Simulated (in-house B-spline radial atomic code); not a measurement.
Th⁴⁺. Computed with a B-spline radial atomic code. Model: all-electron spherical atom, spin shells full or empty, radial basis limit, no spin-orbit coupling, Breit or QED, empty-state partial waves extrapolated as (l+1/2)^-4, RPA, G0W0 and static COHSEX of the highest shell as one setting changes (uncorrelated shells keep exact exchange).

Without the two-electron picture change, core correlation of heavy ions comes too large.

Given: element Th; charge 4; filled core Xe; hamiltonian one-electron scalar X2C; mean-field start HSE06; highest l of empty states 9; nuclear rms radius 5.7848 fm; highest mean-field shell 6p.

Shell: 4f 7 7, 5d 5 5, 6s 1 1, 6p 3 3 (electrons up and down).

| lowest nl shells left uncorrelated | RPA correlation energy (hartree) | G0W0 level (eV) | G0W0 minus most complete (meV) | COHSEX level (eV) | linearised minus solved G0W0 (meV) |
| --- | --- | --- | --- | --- | --- |
| 0 | -7.7598 | -61.529 | 0 | -64.127 | -15.1 |
| 1 | -7.4814 | -61.529 | 0.3 | -64.126 | -15.1 |
| 2 | -7.2583 | -61.529 | 0.3 | -64.127 | -15.1 |
| 3 | -6.616 | -61.528 | 1 | -64.125 | -15.1 |
| 4 | -6.4129 | -61.528 | 0.7 | -64.126 | -15.1 |
| 5 | -5.7804 | -61.532 | -3 | -64.135 | -15.1 |
| 6 | -4.7168 | -61.525 | 4.3 | -64.117 | -15.1 |
| 7 | -4.5308 | -61.528 | 0.4 | -64.124 | -15.1 |
| 8 | ? | ? | ? | ? | ? |
| 9 | -2.9961 | -61.529 | -0.2 | -64.137 | -15.1 |
| 10 | -1.5949 | -61.441 | 87.4 | -63.971 | -14.5 |
| 11 | -1.4632 | -61.442 | 86.6 | -63.977 | -14.5 |
| 12 | -1.0573 | -61.434 | 94.7 | -63.973 | -14.6 |
| 13 | ? | ? | ? | ? | ? |
| 14 | -0.21856 | -61.325 | 204.3 | -63.556 | -13.9 |

Task: What follows for lowest nl shells left uncorrelated = 13?

Result: RPA correlation energy -0.31311 hartree; G0W0 level -61.078 eV; G0W0 minus most complete 451.1 meV; COHSEX level -63.332 eV; linearised minus solved G0W0 -13.2 meV.

Task: What follows for lowest nl shells left uncorrelated = 8?

Result: RPA correlation energy -3.9689 hartree; G0W0 level -61.553 eV; G0W0 minus most complete -24.1 meV; COHSEX level -64.179 eV; linearised minus solved G0W0 -15.3 meV.

Timing: 15 timed runs behind this took 2.6 to 10 s of wall time each (median 6.5 s), on one thread of Arm Neoverse N1. The hosts were shared, so the times are rough.
